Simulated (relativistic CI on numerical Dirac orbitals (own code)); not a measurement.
**Energy levels of Cf84+**

Calculated at this level of theory: Dirac-Coulomb-Breit CI, KLI orbitals optimised for each configuration, QED by a radiative potential, unscaled Slater integrals (own radial code, finite nucleus).

CI space (outside the closed core [Ne]): 3s2 3p2, 3s2 3p 3d, 3s 3p3, 3s2 3d2, 3p4, 3s 3p2 3d, 3p2 3d2, 3s 3p 3d2, 3p3 3d, 3s2 3d 4s, 3s2 3d 4p, 3s2 3p 4s, 3s 3p 3d 4s, 3s2 3p 4p, 3p3 4s, 3s 3p 3d 4p. Levels of other configurations are missing.

```csv
No.,Configuration,Term,J,E (10³ cm⁻¹),%,Next component (%)
41,3s2 3p 3d,3D°,3,28522.4,67,30 1F°
42,3s 3p2(3P)<2P> 3d,3F,2,28566.8,23,21 3s2 3d2 3F
43,3s 3p2(1D)<2D> 3d,3D,1,28620.3,37,27 1P
44,3s 3p2(1D)<2D> 3d,3P,0,28654.6,26,24 3s2 3d2 3P
45,3s2 3p 3d,1P°,1,28656.2,61,27 3P°
46,3s2 3d2,3F,2,29031.7,35,16 3s 3p2 3d 3F
47,3s2 3d2,3P,0,29329.0,36,32 3s 3p2 3d 3P
48,3s 3p2(3P)<4P> 3d,5D,4,29988.5,46,35 5F
49,3s 3p<3P°> 3d2(3F),5G°,2,30157.1,30,24 3F°
50,3s 3p2(3P)<4P> 3d,3P,2,30235.5,33,17 5P
51,3s 3p2(1D)<2D> 3d,3G,5,30257.6,64,36 5F
52,3s 3p2(3P)<4P> 3d,3F,3,30344.0,38,33 5P
53,3p3(2P°) 3d,3P°,0,30390.6,44,20 3s 3p 3d2 3P°
54,3s 3p<1P°> 3d2(3F),3G°,3,30428.0,19,15 3F°
55,3s 3p<3P°> 3d2(3F),5G°,2,30443.5,23,17 3p3 3d 3D°
56,3s 3p2(1D)<2D> 3d,3D,3,30467.0,61,11 1F
57,3p3(2P°) 3d,3D°,1,30494.5,30,23 3P°
58,3s 3p2(3P)<4P> 3d,3P,1,30496.4,33,30 3D
59,3s 3p2(1D)<2D> 3d,3F,4,30517.0,43,32 1G
60,3s 3p2(1D)<2D> 3d,1D,2,30560.7,34,23 3P
61,3s 3p2(3P)<2P> 3d,3D,3,30624.2,36,19 3F
62,3p3(2P°) 3d,3F°,3,30634.2,17,14 1F°
63,3s 3p2(3P)<2P> 3d,3F,4,30654.5,52,22 3G
64,3s 3p2 3d,3D,1,30682.5,29,24 3P
65,3s 3p2 3d,3P,2,30824.4,21,18 3D
66,3s 3p2(3P)<4P> 3d,3D,1,30838.2,27,24 1P
67,3s 3p2(3P)<2P> 3d,1F,3,30840.3,31,28 3F
68,3s 3p2(3P)<4P> 3d,3P,0,30868.6,52,41 1S
69,3s 3p<1P°> 3d2(3F),3D°,1,30945.3,34,23 5F°
70,3s 3p<3P°> 3d2(1S),3P°,0,30957.6,35,32 5D°
71,3s 3p2(3P)<2P> 3d,3D,2,30973.0,33,31 3P
72,3s 3p<3P°> 3d2(1S),3P°,1,31038.2,23,20 3D°
73,3s 3p<3P°> 3d2(3F),3D°,2,31081.4,25,14 5F°
74,3s2 3d2,3F,3,31246.6,60,15 3s 3p2 3d 3F
75,3s2 3d2,1G,4,31332.7,61,19 3F
76,3s2 3d2,3P,2,31354.9,34,17 1D
77,3s2 3d2,3P,1,31406.2,74,13 3s 3p2 3d 3P
78,3s 3p<3P°> 3d2(3F),5G°,3,32734.1,30,20 5F°
79,3p3(2P°) 3d,3F°,4,32780.3,29,14 3s 3p 3d2 3G°
80,3s 3p 3d2,3D°,2,32780.8,22,20 5D°
81,3s 3p<3P°> 3d2(3P),5D°,1,32852.3,36,34 5P°
82,3s 3p<3P°> 3d2(3F),5G°,4,32890.6,31,21 3G°
83,3p2(1S) 3d2(3F),3F,2,32932.5,41,21 5G
84,3p3(2D°) 3d,3D°,2,32980.9,23,20 3P°
85,3s 3p<3P°> 3d2(3F),3G°,3,33085.4,36,14 3D°
86,3s 3p<3P°> 3d2(1G),3G°,5,33097.2,33,31 3H°
87,3p3(2P°) 3d,3D°,3,33101.0,23,15 3s 3p 3d2 3F°
88,3s 3p<3P°> 3d2(1G),3H°,4,33137.6,46,21 1G°
89,3s 3p<3P°> 3d2(3P),1D°,2,33178.0,24,24 3D°
90,3p3(4S°) 3d,3D°,1,33244.2,22,20 1P°
91,3p2(3P) 3d2(1S),3P,0,33246.2,59,24 5D
92,3s 3p<3P°> 3d2(3P),3D°,1,33251.3,49,22 3P°
93,3s 3p<1P°> 3d2(3P),3P°,0,33289.4,49,26 5D°
94,3s 3p<3P°> 3d2(3F),5D°,3,33416.5,19,17 3D°
95,3s 3p<1P°> 3d2(3P),3P°,2,33421.0,22,21 5D°
96,3s2 3d2,3F,4,33476.2,75,23 1G
97,3s 3p<3P°> 3d2(1G),3F°,4,33495.3,42,15 5D°
98,3s2 3d2,1D,2,33599.5,47,45 3P
99,3s 3p 3d2,3D°,2,33620.6,19,19 3F°
100,3s 3p<3P°> 3d2(1G),3G°,3,33633.3,27,24 1F°
101,3s 3p<3P°> 3d2(3P),3D°,1,33766.4,22,17 1P°
102,3s2 3d2,1S,0,33909.2,63,35 3P
103,3s 3p<3P°> 3d2(3F),5D°,4,35357.1,34,25 3F°
104,3p2(1S) 3d2(3F),3F,3,35458.5,33,20 5G
105,3s 3p<3P°> 3d2(1D),3D°,2,35529.8,25,22 3P°
106,3s 3p<1P°> 3d2(3F),3G°,5,35558.5,40,21 5G°
107,3p2(1S) 3d2(3P),3P,2,35589.8,23,19 3F
108,3p2(1S) 3d2(1G),1G,4,35632.9,26,23 3F
109,3p2(1S) 3d2(3P),3P,1,35661.7,38,30 5D
110,3s 3p 3d2,3D°,3,35721.1,30,25 3F°
```

Energies count from the lowest computed level; ° marks odd parity. Percentages are summed over parent terms; the parents shown are those of the largest component, closed shells are left out there, and <> holds an intermediate term.

The mean weight of the leading LS term, summed over parents, in these 70 levels is 37 %, and that of the leading jj configuration (from the same eigenvectors) 85 %, so jj coupling describes them better and the LS labels are nominal.

At this charge energies of transitions that change n are usually good to better than 1 %, and those within a shell (Δn = 0) to a few per cent.

LS names give the leading component of a level, which can be under half, so a name can repeat, a term be missing and a line seem to break the LS rules.

Time and hardware: the calculation behind this took 0.77 s (wall time) on one thread (processor not recorded).
